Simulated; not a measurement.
Values are calculated unless marked as measured or tabulated.
Kinetic energies: the exact non-interacting value of the Kohn-Sham orbitals and orbital-free approximations, in hartree. Species: Mo [Kr] 4d5 5s1; Tb37+ [Ar] 3d10; O4+ [He] 2s2. Code: a radial shooting solver on a logarithmic mesh with Libxc functionals. Model: non-relativistic Kohn-Sham, exchange-only B88, spin-polarised, spherical densities, point nucleus. Every spin shell is full or empty, so the densities are truly spherical. Functionals are evaluated on that one density, not self-consistently.

[
 {"functional": "exact", "Mo": "3975.61", "Tb37+": "10414.8", "O4+": "68.2473"},
 {"functional": "Thomas-Fermi", "Mo": "3754.0", "Tb37+": "9892.3", "O4+": "60.958"},
 {"functional": "von Weizsacker", "Mo": "1750.7", "Tb37+": "4325.0", "O4+": "60.972"},
 {"functional": "TF + vW", "Mo": "5504.8", "Tb37+": "14217", "O4+": "121.93"},
 {"functional": "TF + vW/9", "Mo": "3948.6", "Tb37+": "10373", "O4+": "67.733"},
 {"functional": "TF + vW/5", "Mo": "4104.2", "Tb37+": "10757", "O4+": "73.152"},
 {"functional": "LC94", "Mo": "3978.6", "Tb37+": "10447", "O4+": "67.756"},
 {"functional": "APBEK", "Mo": "3981.2", "Tb37+": "10451", "O4+": "67.776"},
 {"functional": "revAPBEK", "Mo": "3989.0", "Tb37+": "10470", "O4+": "68.303"},
 {"functional": "Perdew 92", "Mo": "3948.9", "Tb37+": "10374", "O4+": "67.746"},
 {"functional": "Pearson", "Mo": "3937.1", "Tb37+": "10338", "O4+": "64.960"},
 {"functional": "LKT", "Mo": "4792.1", "Tb37+": "12460", "O4+": "102.77"},
 {"functional": "PG1", "Mo": "4619.0", "Tb37+": "12039", "O4+": "97.846"},
 {"functional": "DePristo-Kress", "Mo": "3973.2", "Tb37+": "10430", "O4+": "66.858"},
 {"functional": "Ernzerhof", "Mo": "3960.9", "Tb37+": "10410", "O4+": "69.065"}
]

Time and hardware: 3 timed runs behind this needed 0.14 to 0.32 s of wall time each, on one thread (processor not recorded).
